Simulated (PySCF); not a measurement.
Cf⁹⁶⁺: ionisation energy

Cf⁹⁶⁺ 1s2 (1S) → Cf⁹⁷⁺ 1s1 (2S), as a difference of total energies. All numbers are calculated (PySCF 2.14, the non-relativistic Hamiltonian (point nucleus), in an uncontracted even-tempered set (15 s from 380 bohr⁻², ratio 2.2; 7 p from 570 bohr⁻², ratio 2.4; 4 d from 1700 bohr⁻², ratio 2.4; 3 f from 2600 bohr⁻², ratio 2.4; 3 g from 3900 bohr⁻², ratio 2.4)). Correlated levels: nothing frozen; virtual orbitals above 40 to 60 times the deepest correlated orbital energy dropped. The calculations carry no spin-orbit coupling.

| method | ionisation energy (eV) |
| --- | --- |
| UHF | 129005.3 |
| MP2 (all electrons) | 129006.6 |
| SCS-MP2 (all electrons) | 129006.8 |
| CCSD (all electrons) | 129006.6 |

The gap to the reference is mostly relativistic.

With two correlated electrons CCSD is exact in that space.

For comparison: 150593 ± 5 eV (theoretical estimate listed by NIST; NIST Atomic Spectra Database, ionization energies).
